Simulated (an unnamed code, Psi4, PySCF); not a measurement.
Molecule: dimethylsilyloxyboronic acid, C2H9BO3Si, charge 0, multiplicity 1. SMILES: C[SiH](C)OB(O)O
Geometry: optimised at B3LYP-D3(BJ)/def2-TZVP (unnamed code).

Wanted: vertical triplet-singlet gap, E(triplet) - E(singlet), in eV. Conventions: 6-31G* and kin with 6d, 5d where marked; non-relativistic; 6-311+G** with 5d, 6d on Na to Ar in the unnamed code; UHF or UKS for open shells; no spin-orbit coupling; no dispersion term unless named; each state is the SCF solution reached for its charge and spin; frozen cores in correlated levels. First-principles rows: single points at B3LYP-D3(BJ) geometries (unnamed code). Levels can end on unlike triplets.

| level | program | vertical triplet-singlet gap, E(triplet) - E(singlet) (eV) |
|---|---|---|
| HF/6-311+G** | unnamed code | 7.21 |
| PBE/6-31G* | unnamed code | 7.34 |
| PBE/6-311+G** | unnamed code | 6.63 |
| B3LYP/STO-3G | unnamed code | 8.45 |
| B3LYP/3-21G | unnamed code | 8.21 |
| B3LYP/6-31G* | unnamed code | 8.03 |
| M06-2X/6-31G* (5d) | PySCF | 8.52 |
| wB97X-D/6-31G* | Psi4 | 8.52 |
| MP2/6-311+G** | unnamed code | 8.39 |
| PBE/def2-TZVPD | unnamed code | 6.61 |

No value to compare with is used here. The 9 habitual levels span 6.63 (PBE/6-311+G**) to 8.52 eV (M06-2X/6-31G* (5d)); PBE/def2-TZVPD gives 6.61.

The levels are drawn from those run, B3LYP/6-31G* more often than the rest, none by its result; left out are runs that failed, that the program found above a lower state of the same kind, or whose <S^2> lies over 0.5 above the pure value.
